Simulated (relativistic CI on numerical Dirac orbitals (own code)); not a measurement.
## Electric-dipole lines of Ds⁷¹⁺

Method of calculation: Dirac-Coulomb-Breit CI, orbitals from a KLI potential per configuration, model QED, unscaled Slater integrals (own radial code, finite nucleus).

Configuration list (outside the closed core [Ar] 3d10): 4s2 4p6 4d3, 4s2 4p6 4d2 4f, 4s2 4p5 4d4, 4s2 4p5 4d3 4f, 4s 4p6 4d4, 4s 4p6 4d3 4f, 4s2 4p6 4d 4f 5s, 4s2 4p6 4d2 5s, 4s2 4p6 4d2 5p, 4s2 4p5 4d3 5s, 4s2 4p6 4d2 5f, 4s2 4p6 4d 5s 5p, 4s 4p6 4d2 4f 5s, 4p6 4d4 4f, 4s2 4p6 4d2 6s, 4s2 4p6 4d2 6p, 4s2 4p6 4d2 6f, 4s2 4p6 4d2 7p, 4s2 4p6 4d 4f2, 4s2 4p6 4f3, 4s2 4p5 4d 4f3, 4s 4p6 4d 4f3, 4s2 4p6 4f2 5s, 4p6 4d5, 4p5 4d6, 4p5 4d5 4f, 4s2 4p6 4d 5s2, 4s2 4p6 4f 5s2, 4s2 4p5 4d 4f 5s2, 4s 4p6 4d 4f 5s2. Double excitations out of closed p, d and f shells are left out; levels of such configurations are missing from the list, as are those of other unlisted configurations, and high levels can miss mixing partners. These lack a partner that the ground configuration has and come out too high: 4s2 4p6 4d2 5p, 4s2 4p5 4d3 5s, 4s2 4p6 4d2 5f, 4s2 4p6 4d2 6s, 4s2 4p6 4d2 6p.

```
λ vac (nm)                     Lower                          Upper   A (s⁻¹)  log gf  S velocity/length
    2.2443    4s2 4p6 4d3 2D_3/2 [1]    4s2 4p6 4d2 4f 2F°_5/2 [45]  6.67e+12    0.48               0.90
    2.2544    4s2 4p6 4d3 4F_5/2 [2]   4s2 4p6 4d2 4f 2G°_7/2 [113]  3.73e+12    0.36               0.90
    2.2578    4s2 4p6 4d3 4F_5/2 [2]   4s2 4p6 4d2 4f 4G°_5/2 [112]  5.49e+12    0.40               0.89
    2.2583    4s2 4p6 4d3 2D_3/2 [1]    4s2 4p6 4d2 4f 4G°_5/2 [42]  4.78e+12    0.34               0.90
    2.2590    4s2 4p6 4d3 4P_3/2 [3]   4s2 4p6 4d2 4f 4D°_3/2 [117]  6.50e+12    0.30               0.90
    2.2736    4s2 4p6 4d3 2H_9/2 [4]   4s2 4p6 4d2 4f 2H°_9/2 [116]  4.54e+12    0.55               0.87
    2.2739    4s2 4p6 4d3 2D_3/2 [1]    4s2 4p6 4d2 4f 2D°_3/2 [40]  9.41e+12    0.47               0.90
    2.2763    4s2 4p6 4d3 2G_7/2 [5]   4s2 4p6 4d2 4f 2H°_9/2 [116]  6.01e+12    0.67               0.90
    2.2866    4s2 4p6 4d3 2G_7/2 [5]   4s2 4p6 4d2 4f 2G°_7/2 [113]  5.09e+12    0.50               0.87
    2.2935    4s2 4p6 4d3 2H_9/2 [4]  4s2 4p6 4d2 4f 2H°_11/2 [111]  3.59e+12    0.53               0.94
    2.3037    4s2 4p6 4d3 2H_9/2 [4]  4s2 4p6 4d2 4f 4H°_11/2 [109]  4.50e+12    0.63               0.94
    2.3053    4s2 4p6 4d3 2D_5/2 [7]   4s2 4p6 4d2 4f 2D°_5/2 [127]  7.56e+12    0.56               0.87
    2.3286    4s2 4p6 4d3 4F_9/2 [9]   4s2 4p6 4d2 4f 4G°_9/2 [197]  4.38e+12    0.55               0.88
    2.3331    4s2 4p6 4d3 4F_9/2 [9]  4s2 4p6 4d2 4f 2H°_11/2 [196]  3.39e+12    0.52               0.94
    2.3381    4s2 4p6 4d3 2D_5/2 [7]   4s2 4p6 4d2 4f 2G°_7/2 [119]  4.80e+12    0.50               0.92
    2.3619  4s2 4p6 4d3 2H_11/2 [13]  4s2 4p6 4d2 4f 2H°_11/2 [196]  4.06e+12    0.61               0.86
    2.3634   4s2 4p6 4d3 2F_7/2 [14]   4s2 4p6 4d2 4f 2G°_9/2 [200]  5.33e+12    0.65               0.92
    2.3756  4s2 4p6 4d3 2H_11/2 [13]  4s2 4p6 4d2 4f 2I°_13/2 [195]  4.63e+12    0.74               0.97
    2.3772    4s2 4p6 4d3 2H_9/2 [4]   4s2 4p6 4d2 4f 2G°_9/2 [104]  3.43e+12    0.46               0.88
    2.4719  4s2 4p6 4d3 2H_11/2 [13]      4s2 4p5 4d4 2G°_9/2 [184]  4.86e+12    0.65               0.88
```

Terms are leading LS components. Brackets give the number of a level in order of energy, since labels repeat. The list gives strong lines, with weight on those to low levels, among the lowest 400 of 9109 levels, so that lines to higher ones, which can be the strongest, are missing. Levels whose partners in the same complex of configurations lie outside the list can be far off, and so can their lines. Rates are taken at the computed energies, electric ones in the length gauge. A velocity-to-length ratio far from 1 marks an uncertain rate.

At this charge energies of transitions that change n are usually good to better than 1 %, and those within a shell (Δn = 0) to a few per cent.

LS names give the leading component of a level, which can be under half, so a name can repeat, a term be missing and a line seem to break the LS rules.

Timing: the run behind this took 7.2 s of wall time on one thread of AMD EPYC 9B45 (Zen 5). The host was shared with other jobs, which can slow a run.
